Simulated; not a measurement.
GaCl2(nPr) (C₃H₇Cl₂Ga). The state is a singlet with charge 0. Geometry B3LYP-D4/def2-SVP.

```xyz
13

C     0.347    0.619    0.378
C    -0.420   -0.479   -0.378
C    -1.713    0.040   -1.010
Cl    2.128   -0.793    3.211
Cl    3.883   -0.144    0.105
Ga    2.014   -0.038    1.188
H     0.615    1.446   -0.301
H    -0.270    1.041    1.188
H    -0.658   -1.311    0.308
H     0.223   -0.911   -1.166
H    -1.506    0.846   -1.733
H    -2.248   -0.762   -1.545
H    -2.394    0.446   -0.244
```

(1) Estimate the orbital energies around the gap (eV) with HF/STO-3G, PBE-D4/def2-TZVP, PBE0-D4/def2-SVP, PBE0-D4/def2-TZVP, ωB97M-V/def2-TZVP.

## Answers

(1) 
```tsv
orbital	HF/STO-3G	PBE-D4/def2-TZVP	PBE0-D4/def2-SVP	PBE0-D4/def2-TZVP	ωB97M-V/def2-TZVP
HOMO−13	-13.66	-14.82	-16.71	-16.91	-19.53
HOMO−12	-12.59	-11.78	-13.40	-13.46	-16.00
HOMO−11	-12.46	-11.48	-12.96	-13.03	-15.56
HOMO−10	-11.96	-10.55	-12.04	-12.09	-14.52
HOMO−9	-11.68	-9.95	-11.40	-11.43	-13.81
HOMO−8	-11.38	-9.88	-11.34	-11.40	-13.79
HOMO−7	-11.19	-8.90	-10.22	-10.29	-12.50
HOMO−6	-10.89	-8.71	-10.09	-10.13	-12.46
HOMO−5	-10.83	-8.37	-9.73	-9.79	-12.11
HOMO−4	-10.59	-8.17	-9.51	-9.61	-11.99
HOMO−3	-10.20	-8.05	-9.35	-9.48	-11.83
HOMO−2	-9.74	-7.64	-8.89	-9.06	-11.34
HOMO−1	-9.47	-7.41	-8.68	-8.84	-11.12
HOMO	-8.97	-7.13	-8.31	-8.37	-10.51
LUMO	3.88	-2.06	-1.15	-1.28	0.44
LUMO+1	6.47	-1.78	-0.66	-0.86	0.98
LUMO+2	10.18	0.24	1.64	1.04	2.48
LUMO+3	13.54	0.70	1.82	1.51	3.05
LUMO+4	16.02	1.13	2.45	1.93	3.33
LUMO+5	16.95	1.43	2.82	2.30	3.77
```

Timing: 5 timed runs behind this (inputs of 13 atoms) took 0.3 to 16 s of wall time each (median 3.8 s), on 4 threads of Arm Neoverse V1. Among them: PBE0-D4/def2-SVP single point, 2.6 s; PBE-D4/def2-TZVP single point, 3.8 s; PBE0-D4/def2-TZVP single point, 6 s; wB97M-V/def2-TZVP single point, 16 s. The times give a sense of scale, and aren't a controlled comparison. The hosts were shared, and the program was a development build.
